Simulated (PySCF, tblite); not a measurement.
Isomers of C3H12N2OSi. All values are computed: GFN2-xTB (tblite) harmonic vibrations without scaling, gas phase. This tight-binding method is rough: wavenumbers can miss measured ones by several per cent, in bad cases by 10 to 20. Modes of hydrogen on silicon can be 10 to 20 % off. One conformer each.

Electronic energies: PBE0/pcSseg-1 single points on the GFN2-xTB geometries (PySCF, gas phase).

| SMILES | electronic energy, lowest = 0 (kcal/mol) |
| --- | --- |
| CN[Si@@H](O)N(C)C | 31.3 |
| CC(C)[Si](N)(N)O | 0.0 |
| CCN[Si@@H](O)NC | 23.9 |
| CCO[Si](C)(N)N | 6.4 |

Problem. How do GFN2-xTB zero-point energies change the relative energies?

Solution. 
| SMILES | ZPE (kcal/mol) | of it from modes above 1550 cm⁻¹ | electronic (kcal/mol) | with ZPE, lowest = 0 (kcal/mol) | lowest mode (cm⁻¹) | rings |
| --- | --- | --- | --- | --- | --- | --- |
| CC(C)[Si](N)(N)O | 99.6 | 55.3 | 0.0 | 0.0 | 38 | 0 |
| CCO[Si](C)(N)N | 99.1 | 54.5 | 6.4 | 5.9 | 27 | 0 |
| CCN[Si@@H](O)NC | 98.9 | 52.4 | 23.9 | 23.3 | 41 | 0 |
| CN[Si@@H](O)N(C)C | 98.4 | 51.4 | 31.3 | 30.1 | 47 | 0 |

The zero-point energies span 1.2 kcal/mol, from `CN[Si@@H](O)N(C)C` to `CC(C)[Si](N)(N)O`. The order is unchanged.

Problem. And how do the electronic energies of GFN2-xTB itself compare?

Solution. `CC(C)[Si](N)(N)O` 11.1; `CCO[Si](C)(N)N` 13.5; `CCN[Si@@H](O)NC` 0.0; `CN[Si@@H](O)N(C)C` 0.9 kcal/mol, lowest = 0. Against the energies above, taken from the same isomer `CC(C)[Si](N)(N)O`, the largest difference is 41.5 kcal/mol.

Problem. What do entropy and thermal enthalpy add at 298.15 K and 1 bar (rigid rotor, harmonic oscillator, one conformer each)?

Solution. 
```csv
SMILES,point group,symmetry number,S (cal/(mol K)),H − H(0) (kcal/mol),ZPE + H − H(0) − TS (kcal/mol)
CC(C)[Si](N)(N)O,C1,1,101.6,7.74,77.0
CCO[Si](C)(N)N,C1,1,105.7,7.93,75.5
CCN[Si@@H](O)NC,C1,1,101.4,7.38,76.1
CN[Si@@H](O)N(C)C,C1,1,100.9,7.47,75.8
```

Wall time of the runs with 19 atoms in the input: PBE0/pcSseg-1 NMR shielding in PySCF (4 runs), 29 to 44 s each. They ran on one thread of Arm Neoverse V1 or Arm Neoverse V2. Each time covers all that its run computed. The hosts were shared with other jobs, which can slow a run.
